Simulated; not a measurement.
Reactions of `[CH3][GeH2][SH]`.

Gas-phase electronic energies from the program, PBE0-D4/def2-TZVP geometries. CBS: MP2 limit from def2 TZ/QZ plus the TZ coupled-cluster correction, frozen cores. This one scheme is used for every species. DFT in def2-TZVPP. For Ge outer-core shells are correlated without core-valence functions, which leaves a few kJ/mol of doubt a bond. Scalar relativity is left out up to krypton. Each species was taken in one conformer, which may not be the lowest.

```tsv
reaction	PBE0-D4 (kJ/mol)	r2SCAN-D4 (kJ/mol)	ωB97M-V (kJ/mol)	CCSD/CBS(def2) (kJ/mol)	CCSD(T)/CBS(def2) (kJ/mol)
`[CH3][GeH2][SH]` + `ClCCl` → `[SH][GeH2][CH](Cl)Cl` + CH₄	3	1	2	4	0
`[CH3][GeH2][SH]` + BH₃ → `[BH2][GeH2][CH3]` + H₂S	56	57	60	56	56
`[CH3][GeH2][SH]` + `COCS` → `COCSC` + `[SH][GeH3]`	35	35	36	39	38
`[CH3][GeH2][SH]` + H₂ → `[CH3][GeH3]` + H₂S	30	33	27	25	29
`[CH3][GeH2][SH]` + HCl → `[SH][GeH2][Cl]` + CH₄	-92	-96	-92	-87	-87
`[CH3][GeH2][SH]` + H–F → `[CH3][GeH2][F]` + H₂S	-9	-19	-20	-14	-12
`[CH3][GeH2][SH]` + `O[SiH2][SiH3]` → `CO[SiH2][SiH3]` + `[SH][GeH3]`	85	86	84	89	90
```

Largest T1 diagnostic: 0.012, for `O[SiH2][SiH3]`.

Wall-clock times of runs on species here (2 to 13 atoms): PBE0-D4/def2-TZVPP single point (18 runs), 0.05 to 6 s each; PBE0-D4/def2-TZVP vibrational analysis (16 runs), 0.15 s to 3.2 min each. They ran on 2 to 4 threads of various AMD EPYC, Arm Neoverse and Intel Xeon processors (where recorded). Some hosts were shared, so the times are rough. The program was a development build.
